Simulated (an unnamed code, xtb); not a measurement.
# C5H7FSi: 9 structures ranked

9 gas-phase structures of C5H7FSi, from a drawn sample of its isomers (lower ones may exist). Each was relaxed with GFN2-xTB:

A. `CC1=C[Si@@H](F)C=C1`, a singlet
B. `CC1=CC=C[Si@@H]1F`, a singlet
C. `CC1=C[SiH2]C=C1F`, a singlet
D. `CC1=CC=C(F)[SiH2]1`, a singlet
E. `C[Si]1(F)C=CC=C1`, a singlet
F. `CC1=C(F)C=C[SiH2]1`, a singlet
G. `CC1=C[SiH2]C(F)=C1`, a singlet
H. `CC1=CC(F)=C[SiH2]1`, a singlet
I. `CC1=C(F)[SiH2]C=C1`, a singlet

Task: Make a reasoned guess at their ranking by r2SCAN-D4/def2-SVP//GFN2-xTB single-point energy.

Result: Calculated order at r2SCAN-D4/def2-SVP//GFN2-xTB: E (0.000), A (0.302), B (0.386), C (1.901), H (1.999), F (2.029), G (2.240), I (2.241), D (2.345) eV. Less than 1 kcal/mol parts H and F; G and I, so the order within those pairs means little.

Energies above the lowest of each column, in eV; the last columns are at r2SCAN-D4/def2-SVP geometries and were run for some of them only (a dash: not run or not comparable):

```json
{"structure": "E", "GFN2-xTB": "0.520", "HF/STO-3G": "0.000", "r2SCAN-D4/def2-SVP//GFN2-xTB": "0.000", "r2SCAN-D4/def2-SVP": "0.000", "CCSD(T)/def2-SVP + ΔMP2/def2-TZVPP": "0.000"}
{"structure": "A", "GFN2-xTB": "0.000", "HF/STO-3G": "0.358", "r2SCAN-D4/def2-SVP//GFN2-xTB": "0.302", "r2SCAN-D4/def2-SVP": "0.291", "CCSD(T)/def2-SVP + ΔMP2/def2-TZVPP": "0.315"}
{"structure": "B", "GFN2-xTB": "0.044", "HF/STO-3G": "0.412", "r2SCAN-D4/def2-SVP//GFN2-xTB": "0.386", "r2SCAN-D4/def2-SVP": "0.361", "CCSD(T)/def2-SVP + ΔMP2/def2-TZVPP": "0.416"}
{"structure": "C", "GFN2-xTB": "1.438", "HF/STO-3G": "0.791", "r2SCAN-D4/def2-SVP//GFN2-xTB": "1.901", "r2SCAN-D4/def2-SVP": "–", "CCSD(T)/def2-SVP + ΔMP2/def2-TZVPP": "–"}
{"structure": "H", "GFN2-xTB": "1.460", "HF/STO-3G": "0.831", "r2SCAN-D4/def2-SVP//GFN2-xTB": "1.999", "r2SCAN-D4/def2-SVP": "–", "CCSD(T)/def2-SVP + ΔMP2/def2-TZVPP": "–"}
{"structure": "F", "GFN2-xTB": "1.509", "HF/STO-3G": "0.858", "r2SCAN-D4/def2-SVP//GFN2-xTB": "2.029", "r2SCAN-D4/def2-SVP": "–", "CCSD(T)/def2-SVP + ΔMP2/def2-TZVPP": "–"}
{"structure": "G", "GFN2-xTB": "1.540", "HF/STO-3G": "0.893", "r2SCAN-D4/def2-SVP//GFN2-xTB": "2.240", "r2SCAN-D4/def2-SVP": "–", "CCSD(T)/def2-SVP + ΔMP2/def2-TZVPP": "–"}
{"structure": "I", "GFN2-xTB": "1.576", "HF/STO-3G": "0.904", "r2SCAN-D4/def2-SVP//GFN2-xTB": "2.241", "r2SCAN-D4/def2-SVP": "–", "CCSD(T)/def2-SVP + ΔMP2/def2-TZVPP": "–"}
{"structure": "D", "GFN2-xTB": "1.592", "HF/STO-3G": "0.936", "r2SCAN-D4/def2-SVP//GFN2-xTB": "2.345", "r2SCAN-D4/def2-SVP": "–", "CCSD(T)/def2-SVP + ΔMP2/def2-TZVPP": "–"}
```

CCSD(T)/def2-SVP + ΔMP2/def2-TZVPP puts E lowest of those it was run on; GFN2-xTB picks A. Frequencies (GFN2-xTB) were run for A, B, E alone. ΔMP2 is the change of the MP2 energy from the smaller to the larger basis.

Over these structures GFN2-xTB departs from r2SCAN-D4/def2-SVP//GFN2-xTB by 0.251 eV on average once a common shift is removed. The r2SCAN-D4/def2-SVP//GFN2-xTB energy: about 2.9 s on a shared host (unnamed code, xtb 6.7.1).

Hardware for the timed runs behind this: 2 threads of Intel Xeon Platinum 8259CL (Skylake/Cascade Lake). The machines were shared, and the unnamed code was a development build.
